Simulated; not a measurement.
Basis sets compared for Cu(AsH3)(vinyl) (C₂H₆AsCu). Charge 0, multiplicity 1. Geometry PBE0-D4/def2-SVP. The program on 4 threads of Arm Neoverse V2 on a shared host; times are rough, and most runs start from earlier orbitals.

```xyz
10

Cu   -0.155   -0.297   -0.135
As   -0.979   -1.796    1.434
H    -0.035   -2.508    2.376
H    -1.749   -3.020    0.995
H    -1.963   -1.333    2.484
C     0.523    0.929   -1.426
C     1.130    2.096   -1.155
H     0.431    0.702   -2.502
H     1.294    2.456   -0.130
H     1.503    2.770   -1.941
```

Binding counts from free atoms (Cu doublet, As quartet, H doublet, C triplet) in the same basis, without a counterpoise term.

```tsv
level	functions	energy (Eh)	HOMO (eV)	LUMO (eV)	binding per atom (eV)	wall time
PBE-D4/def2-SVP	121	-3954.9115	-4.65	-1.29	3.39	1.1 s
PBE-D4/def2-TZVP	191	-3955.5307	-4.90	-1.49	3.34	2 s
r2SCAN-D4/def2-TZVP (with forces)	191	-3956.1423	-4.97	-1.32	3.29	4.8 s
PBE0-D4/def2-SVP	121	-3954.9891	-5.71	-0.49	3.30	1.6 s
PBE0-D4/def2-TZVP	191	-3955.5952	-5.95	-0.67	3.25	3.4 s
```

(1) Estimate the rows for PBE-D4/def2-TZVPD, r2SCAN-D4/def2-TZVPD, PBE0-D4/def2-TZVPD.

## Answers

(1) 
| level | functions | energy (Eh) | HOMO (eV) | LUMO (eV) | binding per atom (eV) | wall time |
| --- | --- | --- | --- | --- | --- | --- |
| PBE-D4/def2-TZVPD | 230 | -3955.5327 | -4.94 | -1.68 | 3.34 | 2.6 s |
| r2SCAN-D4/def2-TZVPD | 230 | -3956.1439 | -4.99 | -1.49 | 3.29 | 6.5 s |
| PBE0-D4/def2-TZVPD | 230 | -3955.5969 | -5.97 | -0.91 | 3.26 | 4 s |
